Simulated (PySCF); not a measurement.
Screening by computed properties: pick the candidate that meets the target.

Species are written as SMILES; each is one conformer at its optimised geometry, gas phase, non-relativistic unless stated; the electronic structure was computed with PySCF and density fitting.

Dipoles, sizes and rotational constants follow the conformer. The torsions of the flexible species, by atom-mapped SMILES:
- `[CH3:1][S:2]/[CH:3]=[CH:4]/[SiH2:5][S:6][SiH3:7]`: C1–S2–C3–C4 -179°, C3–C4–Si5–S6 -1°, C4–Si5–S6–Si7 -178°
- `[CH3:1][CH2:2][CH:3]([Cl:4])[CH2:5][CH3:6]`: C1–C2–C3–Cl4 -64°, C2–C3–C5–C6 -175°
- `[CH3:1][CH2:2][CH:3]([C:4]#[O+:5])[CH2:6][CH3:7]`: C1–C2–C3–C4 -69°, C2–C3–C6–C7 -172°
- `[NH2:1][C:2](=[O:3])[CH2:4][CH2:5][CH2:6][Cl:7]`: N1–C2–C4–C5 171°, C2–C4–C5–C6 -69°, C4–C5–C6–Cl7 -63°, H–N1–C2–O3 1°, H–N1–C2–O3 179°

(1) Wanted: electronic spatial extent ⟨r²⟩ about the centre of nuclear charge between 920 bohr² and 1150 bohr² (B3LYP/def2-SVPD) and lowest triplet excitation (Tamm–Dancoff) below 5.3 eV (TDA B3LYP/def2-SVPD), at GFN2-xTB geometries. Which candidate meets both?
A. `CCC(Cl)CC`
B. `O=C(N)CCCCl`
C. `CCC(CC)C#[O+]`
D. `CS/C=C/[SiH2]S[SiH3]`
E. `CC1=CC(C#N)=NN=N1`

(2) Wanted: static isotropic polarisability above 100 au (B3LYP/def2-SVPD) and lowest singlet excitation below 6.5 eV (TDDFT B3LYP/def2-SVPD), at GFN2-xTB geometries. Which candidate meets both?
A. `CS/C=C/[SiH2]S[SiH3]`
B. `CCC(Cl)CC`
C. `O=C(N)CCCCl`
D. `CCC(CC)C#[O+]`
E. `CC1=CC(C#N)=NN=N1`

## Answers

(1) B. Computed values:
```
             species  electronic spatial extent ⟨r²⟩ about the centre of nuclear charge  lowest triplet excitation (Tamm–Dancoff)
           CCC(Cl)CC                                                          915 bohr²                                   6.64 eV
       CCC(CC)C#[O+]                                                          932 bohr²                                   5.43 eV
         O=C(N)CCCCl                                                         1132 bohr²                                   5.25 eV
   CC1=CC(C#N)=NN=N1                                                         1160 bohr²                                   2.34 eV
CS/C=C/[SiH2]S[SiH3]                                                         2772 bohr²                                   3.54 eV
```

(2) A. Computed values:
| species | static isotropic polarisability | lowest singlet excitation |
| --- | --- | --- |
| CCC(CC)C#[O+] | 69.6 au | 5.57 eV |
| O=C(N)CCCCl | 74.3 au | 5.71 eV |
| CCC(Cl)CC | 76.6 au | 7.26 eV |
| CC1=CC(C#N)=NN=N1 | 82.6 au | 2.94 eV |
| CS/C=C/[SiH2]S[SiH3] | 140.4 au | 5.03 eV |

Cost: 5 timed runs behind this (TDDFT B3LYP/def2-SVPD; inputs of 13 to 18 atoms) took 39 to 83 s of wall time each (median 59 s), on one thread of Arm Neoverse N1 or Arm Neoverse V1 (where recorded). Some hosts were shared with other jobs, which can slow a run.
